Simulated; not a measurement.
PBE against PBE0 for FH3Si3, multiplicity 1. Each level is taken at its own relaxed geometries (where no basis is named, def2-TZVP; DFT functionals carry a dispersion term only where D3 is named).

The structure compared is the lowest at PBE0 among those that both levels reach and that pass the checks made (modes over 15 cm⁻¹, clear bonding, no singlet with degenerate open orbitals and, where defined, T1 under 0.022 for singlets or 0.03 for open shells and <S²> within 0.1 of the pure value). Its geometry at PBE0:

```xyz
7

F      2.1132    -0.2596    -1.1281
Si    -0.7443     1.1831     0.0277
Si    -1.0538    -0.9160    -0.0693
Si     1.0764    -0.1631     0.0957
H     -1.3316     2.5526     0.0025
H     -2.0103    -2.0502    -0.2102
H      1.9504    -0.3466     1.2817
```
Charge 0, spin multiplicity 1.

```
quantity                                                              PBE   PBE0  PBE − PBE0
------------------------------------------------------------------  -----  -----  ----------
F[Si@H]1[Si][SiH2]1 (C1) above F[SiH]1[SiH]=[SiH]1 (Cs) (kcal/mol)    0.0    1.8        -1.8
mean F–Si bond (Å)                                                  1.627  1.607      +0.020
mean Si–H bond (Å)                                                  1.501  1.488      +0.013
shortest Si–Si bond (Å)                                             2.143  2.124      +0.019
longest Si–Si bond (Å)                                              2.282  2.265      +0.016
highest mode (cm⁻¹)                                                  2140   2217         -77
harmonic zero-point energy (kcal/mol)                               17.27  18.11       -0.83
```

Energy differences are electronic, without zero-point terms. The ab initio and DFT runs are restricted. Only some starts were tried; other isomers or loose complexes may lie lower. Modes are matched by rank, not by symmetry. 

PBE0 is itself an approximate functional, so these are differences between two approximations. Differences are taken before rounding.
Bonds are judged by distance (1.2 times the sum of covalent radii, 1.32 for bridging hydrogen, 1.5 where pieces are held stiffly; atoms across a flat four-ring of two O, N, S or halogen bridges, and doubly bridged s-block atoms, are not joined).
